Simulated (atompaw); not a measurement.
What one change does to a pseudopotential (Np (Z = 93), PAW (atompaw))

```
Element                 : neptunium (Np)
Generator               : atompaw 4.2.0.5
Type                    : PAW
Functional              : PBE
Relativity              : scalar-relativistic
Frozen core             : [Xe] 4f14 5d10
Valence charge          : 15
Reference configuration : 5f4 6s2 6p6 6d1 7s2 7p0
Partial waves           : 6s (bound): rc 1.85 bohr; 7s (bound): rc 3.00 bohr; 6p (bound): rc 2.55 bohr; 7p (bound, empty): rc 3.00 bohr; 6d (bound): rc 3.00 bohr; 6d channel at 2.75 Ry: rc 3.00 bohr; 5f (bound): rc 3.00 bohr; 5f channel at 4.95 Ry: rc 3.00 bohr
Local potential         : troulliermartins scheme with l = 4 at 1 Ry, radius 2.50 bohr
Core correction         : smooth core density matched at 1.75 bohr
Augmentation charge     : besselshape compensation charge, radius 2.70 bohr; PAW radius 3.00 bohr; waves and projectors: custom polynom vanderbiltortho
```

Change: augmentation besselshape compensation charge, radius 2.70 bohr; PAW radius 3.00 bohr; waves and projectors: modrrkj vanderbiltortho.

Cutoffs: the cutoffs (Ry, on a coarse ladder) from which the occupation-weighted sum of valence levels, in a spherical-Bessel basis at the reference potential, stays within 10 and 1 mRy of its value at 400 Ry; they do not see the model core or the augmentation charge, which bear on the density cutoff.

Task: What does the change do?

Result: The potential gets softer (18 Ry and 25 Ry → 15 Ry and 21 Ry); the range in which the s phases agree widens (upper end 1.0 → 2.2); the range in which the p phases agree widens (upper end 0.9 → 3.5); neither file shows a bound ghost.

```csv
quantity,base,changed
"cutoff, loose",18 Ry,15 Ry
"cutoff, tight",25 Ry,21 Ry
bound ghosts,none,none
s: phases at 3.02 bohr within 0.05 rad from the reference energy up to (Ry; the scan ends near 5),1.0,2.2
p: phases at 3.02 bohr within 0.05 rad from the reference energy up to (Ry; the scan ends near 5),0.9,3.5
d: phases at 3.02 bohr within 0.05 rad from the reference energy up to (Ry; the scan ends near 5),to the end of the scan,1.8
f: phases at 3.02 bohr within 0.05 rad from the reference energy up to (Ry; the scan ends near 5),-0.1,n/a
lowest overlap eigenvalue by channel,"s 0.52, p 0.71, d 0.88, f 1.00","s 0.60, p 0.81, d 1.00, f 0.98"
```

 The cutoffs see the waves, projectors and local potential, not the compensation charge or the core.

Run times: two timed runs behind this took 11 s of wall time each, on one thread (processor not recorded).
